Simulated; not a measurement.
Reactions of C2H9ClSi2 (`C[Si](C)([SiH3])Cl`).

Gas-phase electronic energies from the program, PBE0-D4/def2-TZVP geometries. CBS: MP2 limit from def2 TZ/QZ plus the TZ coupled-cluster correction, frozen cores. This one scheme is used for every species. Functionals use def2-TZVPP. def2 core potentials past Kr. For As, Ge, K, Sc, Sn outer-core shells are correlated without core-valence functions, which leaves a few kJ/mol of doubt a bond. Scalar relativity is left out up to krypton. Each species was taken in one conformer, which may not be the lowest.

| reaction | MP2/CBS(def2) (kJ/mol) | PBE-D4 (kJ/mol) | CCSD/CBS(def2) (kJ/mol) | CCSD(T)/CBS(def2) (kJ/mol) |
| --- | --- | --- | --- | --- |
| `C[Si](C)([SiH3])Cl` + `OC([SiH3])(S)S` → `C[Si](C)(S)Cl` + `OC([SiH3])([SiH3])S` | -127 | -106 | -120 | -119 |
| `C[Si](C)([SiH3])Cl` + `[OH][K]` → `C[Si](O)([SiH3])Cl` + `[CH3][K]` | 78 | 58 | 71 | 70 |
| `C[Si](C)([SiH3])Cl` + H₂S → `C[Si](C)(S)Cl` + SiH₄ | -80 | -60 | -70 | -70 |
| `C[Si](C)([SiH3])Cl` + `C[B]([AlH2])[GeH3]` → `C[Si]([AlH2])([SiH3])Cl` + `C[B](C)[GeH3]` | -29 | -35 | -29 | -29 |
| `C[Si](C)([SiH3])Cl` + `C[O][Sc]([OH])[OH]` → `[OH][Sc]([OH])[O][SiH3]` + `C[Si](C)(C)Cl` | -232 | -184 | -222 | -219 |
| `C[Si](C)([SiH3])Cl` + `[CH3][Ge]([F])([F])[Cl]` → `C[Si](C)(Cl)Cl` + `[CH3][Ge]([F])([F])[SiH3]` | -51 | -43 | -48 | -47 |
| `C[Si](C)([SiH3])Cl` + `O[AsH]O` → `C[Si](C)(O)Cl` + `O[AsH][SiH3]` | -127 | -107 | -127 | -123 |
| `C[Si](C)([SiH3])Cl` + `C=CCCC` → `C[Si](C)(C)Cl` + `C=CCC[SiH3]` | -49 | -30 | -42 | -42 |
| `C[Si](C)([SiH3])Cl` + `C[NH][SnH2][OH]` → `C[NH][SnH2][SiH3]` + `C[Si](C)(O)Cl` | -111 | -101 | -111 | -109 |
| `C[Si](C)([SiH3])Cl` + `CC(Cl)CF` → `C[Si]([SiH3])(Cl)Cl` + `CC(C)CF` | -115 | -106 | -113 | -111 |

Largest T1 diagnostic: 0.017, for `[CH3][K]`.

Wall times of runs on species here (3 to 15 atoms): PBE-D4/def2-TZVPP single point (28 runs), 0.2 to 17 s each on 2 to 4 threads, plus one NVIDIA H100 GPU for one of the runs; CCSD(T)/def2-TZVPP single point (28 runs), 0.3 s to 16 min each on 2 to 4 threads, plus one NVIDIA H100 GPU for 3 of the runs. They ran on various AMD EPYC, Arm Neoverse and Intel Xeon processors (where recorded). Some hosts and some GPUs were shared, so the times are rough. The program was a development build.
